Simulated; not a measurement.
Born–Oppenheimer molecular dynamics of ClH$_{5}$OSi$_{2}$ (9 atoms, charge 0, multiplicity 1). It starts from a relaxed structure.

Method: RKS B3LYP-D4/6-31G.

```
ensemble        : NVT, Langevin thermostat
time step       : 2.5 fs
steps asked     : 40
set temperature : 2000 K
friction        : 0.05 /fs
seed            : 399382
```

First frame:

```xyz
9
Properties=species:S:1:pos:R:3
Si 0.052 -0.053 -0.170
O -0.527 -0.439 1.346
Si -1.438 -0.457 2.788
H -2.681 -1.272 2.581
H -0.594 -1.080 3.858
H -1.806 0.946 3.171
H 1.510 0.264 -0.110
Cl -0.935 1.778 -0.896
H -0.296 -1.120 -1.157
```

**Question.** What does the run give?

**Answer.** All steps were run.

```
steps done                                               : 40
time covered                                             : 100 fs
mean temperature over the second half                    : 1593 K
spread of the potential energy over the second half      : 53.3 meV per atom
mean potential energy of the second half above the start : 195.4 meV per atom
```

The mean temperature of the second half is 20 % below the set value. A step of 2.5 fs is long for free X–H stretches (periods near 10 fs) and can bias their spread and the temperature. A run of 0.1 ps of so small a system gives no equilibrium averages. Limits of this set-up: no polarisation functions.

**Question.** What happens to the structure?

**Answer.** The same pairs are bonded in the first frame and the last. Pairs count as bonded within 1.25 times the sum of covalent radii (0.12 Å more for H–H). The details hang on the random start.

**Question.** How do temperature and energy run in time?

**Answer.** 
```
time (fs)  T (K)  potential energy less start (eV)
        0   1778                             0.000
        5   1518                             0.482
       10   1069                             2.130
       15   1623                             1.523
       20   2240                             1.289
       25   1716                             1.222
       30   2080                             1.061
       35   2162                             1.531
       40   1410                             1.968
       45   1784                             1.919
       50   2594                             1.295
       55   1775                             2.148
       60   1497                             2.672
       65   1219                             2.146
       70   1859                             1.592
       75   1161                             2.205
       80   1935                             1.116
       85   1565                             1.515
       90   1056                             1.847
       95   1364                             1.378
      100   1675                             1.150
```

Time of the run: 2.3 min on 1 thread of Arm Neoverse V1, with other jobs on the host, peak memory 0.13 GiB.
